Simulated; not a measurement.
Program: an electronic-structure code.

The input (input.yaml):

```yaml
crystal:
  periodic: [false, false, false]
  atoms:
    - { symbol: Al, position_ang: [-0.8836, -0.6936, -1.2496] }
    - { symbol: O, position_ang: [0.2792, -1.2387, 0.5099] }
    - { symbol: C, position_ang: [1.4817, -1.7153, 1.0194] }
    - { symbol: "N", position_ang: [-0.7747, 0.8123, -0.4301] }
    - { symbol: C, position_ang: [-1.0138, 2.2337, -0.3527] }
    - { symbol: H, position_ang: [-0.0217, -0.0041, 0.3253] }
    - { symbol: H, position_ang: [-1.2433, -1.7048, -2.3426] }
    - { symbol: H, position_ang: [1.4467, -2.809, 1.0763] }
    - { symbol: H, position_ang: [1.6303, -1.3167, 2.0296] }
    - { symbol: H, position_ang: [2.3363, -1.4259, 0.3977] }
    - { symbol: H, position_ang: [-1.6144, 2.5872, -1.1943] }
    - { symbol: H, position_ang: [-0.0713, 2.7902, -0.3575] }
    - { symbol: H, position_ang: [-1.5513, 2.4846, 0.5685] }
magnetization:
  spin_polarized: true
basis:
  gaussian: { orbitals: STO-3G }
hamiltonian:
  xc: pbe
md:
  timestep: 0.5
  n_steps: 25
  ensemble: nve
  temperature: 100000.0
  initial_velocities: maxwell_boltzmann
  seed: 377105
```

Run as:

```bash
$ dft run input.yaml --threads 1 --pin off --max-ram 2048MiB --backend cpu --events-out ev --progress --plain --runs-dir out
```

What happens when this is run, and what is wrong with the input?

The starting temperature is far beyond what bonds survive. The program accepted the input, but its numbers aren't properties of this system. The calculation hadn't finished when its time ran out.

```
md step     0: t =     0.00 fs  T = 100000.0 K  F+E_penalty+E_count = -12171.91538715 eV  E_kin = 142.185999 eV  conserved = -12029.72938833 eV  (27 SCF iters)
md step     1: t =     0.50 fs  T = 98265.4 K  F+E_penalty+E_count = -12169.22685904 eV  E_kin = 139.719603 eV  conserved = -12029.50725624 eV  (34 SCF iters)
md step     2: t =     1.00 fs  T = 93712.8 K  F+E_penalty+E_count = -12162.49516158 eV  E_kin = 133.246523 eV  conserved = -12029.24863845 eV  (38 SCF iters)
md step     3: t =     1.50 fs  T = 88750.4 K  F+E_penalty+E_count = -12155.23920224 eV  E_kin = 126.190616 eV  conserved = -12029.04858636 eV  (45 SCF iters)
md step     4: t =     2.00 fs  T = 85439.3 K  F+E_penalty+E_count = -12150.51949774 eV  E_kin = 121.482756 eV  conserved = -12029.03674158 eV  (290 SCF iters)
md step     5: t =     2.50 fs  T = 83671.7 K  F+E_penalty+E_count = -12148.16046885 eV  E_kin = 118.969380 eV  conserved = -12029.19108910 eV  (54 SCF iters)
md step     6: t =     3.00 fs  T = 82341.0 K  F+E_penalty+E_count = -12146.26123079 eV  E_kin = 117.077352 eV  conserved = -12029.18387821 eV  (46 SCF iters)
md step     7: t =     3.50 fs  T = 81200.8 K  F+E_penalty+E_count = -12144.69196197 eV  E_kin = 115.456208 eV  conserved = -12029.15253482 eV  (844 SCF iters)
md step     8: t =     4.00 fs  T = 80427.9 K  F+E_penalty+E_count = -12143.53367602 eV  E_kin = 114.357204 eV  conserved = -12029.09325286 eV  (140 SCF iters)
md step     9: t =     4.50 fs  T = 80285.5 K  F+E_penalty+E_count = -12143.43291782 eV  E_kin = 114.154744 eV  conserved = -12029.19495439 eV  (110 SCF iters)
md step    10: t =     5.00 fs  T = 80294.8 K  F+E_penalty+E_count = -12143.70254877 eV  E_kin = 114.167991 eV  conserved = -12029.45133899 eV  (99 SCF iters)
md step    11: t =     5.50 fs  T = 78063.0 K  F+E_penalty+E_count = -12140.79234909 eV  E_kin = 110.994601 eV  conserved = -12029.71452945 eV  (92 SCF iters)
md step    12: t =     6.00 fs  T = 77020.5 K  F+E_penalty+E_count = -12138.26571477 eV  E_kin = 109.512341 eV  conserved = -12028.67015457 eV  (98 SCF iters)
Error: SIGTERM received: run cancelled behind 450 evaluations of the mean field
```

Cost: the PBE/STO-3G dynamics run behind this (13 atoms in its input) was stopped at its time limit after 90 s of wall time on one thread of Arm Neoverse V2. The host was shared with other jobs. The program was a development build.
